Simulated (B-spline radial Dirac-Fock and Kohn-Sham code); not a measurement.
# X-ray lines that fill the L1 vacancy in Rn⁶⁺

System: Rn⁶⁺, configuration [Xe] 4f14 5d10 6s2.

Model: a relativistic independent-particle model: LDA orbitals of the hole state, radiative multipoles to third order, Auger rates from the Coulomb interaction with a continuum orbital, Dirac-Fock energies. Program: an atomic code on a B-spline grid.

```
 line  multipole  energy (eV)  width (meV)  share (%)
L1-L2         E1        724.9        0.254     0.0147
L1-L3         E1       3443.8         67.6       3.90
  Lβ4         E1      13897.8          592       34.2
  Lβ3         E1      14518.8          598       34.6
L1-M4         E2      15040.8         23.8       1.37
L1-M5         E2      15168.8         35.5       2.05
  Lγ2         E1      17101.2          155       8.96
  Lγ3         E1      17258.5          174       10.1
L1-N4         E2      17490.9         3.72      0.215
L1-N5         E2      17520.2         5.93      0.342
L1-O2         E1      17895.6         34.3       1.98
  Lγ4         E1      17928.3         38.7       2.24
L1-O4         E2      18009.4        0.580     0.0335
L1-O5         E2      18013.9        0.932     0.0538
```

The listed lines hold 100.0 % of the radiative rate. The radiative width is 1.73 eV in the length form and 1.74 eV in the velocity form; the two differ because the transition energies are not eigenvalue differences of the potential that gave the orbitals.

Values without a named source are computed, but for edge energies of neutral atoms, which are taken from tables.
